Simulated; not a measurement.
Reactions of `C=CCOB(O)O`.

Gas-phase electronic energies from the program, PBE0-D4/def2-TZVP geometries. CCSD(T)/CBS adds triple-zeta CCSD(T) − MP2 to the extrapolated MP2 energy (def2 sets, frozen cores). This one scheme is used for every species. DFT in def2-TZVPP. B3LYP here is the variant with VWN-RPA as its local correlation; programs differ in this. Triplets are unrestricted, without spin–orbit coupling. Elements past krypton have def2 core potentials. For Te outer-core shells are correlated without core-valence functions, which leaves a few kJ/mol of doubt a bond. One conformer a species, not always the lowest.

```csv
reaction,CCSD(T)/CBS(def2) (kJ/mol)
`C=CCOB(O)O` + `CC(C)[TeH]` → `CC(C)[Te]B(O)O` + `C=CCO`,78
`C=CCOB(O)O` → `[CH2]` (triplet) + `C=COB(O)O`,423
`C=CCOB(O)O` + `ClBCl` → `C=CCB(Cl)Cl` + `OB(O)O`,-97
`C=CCOB(O)O` + CH₄ → `CCOB(O)O` + `C=C`,?
```

Fill in the missing values. (Estimate.)

The program gave: `C=CCOB(O)O` + CH₄ → `CCOB(O)O` + `C=C`: +11.3 kJ/mol.

Largest T1 diagnostic: 0.012, for `C=COB(O)O`.

Wall times of runs on species here: PBE0-D4/def2-TZVP vibrational analysis (9 runs), 1.7 s to 3.2 min each. They ran on 2 to 4 threads of various AMD EPYC and Arm Neoverse processors (where recorded), plus one NVIDIA H100 GPU for one of the runs. Some shared hosts and GPUs; development build.
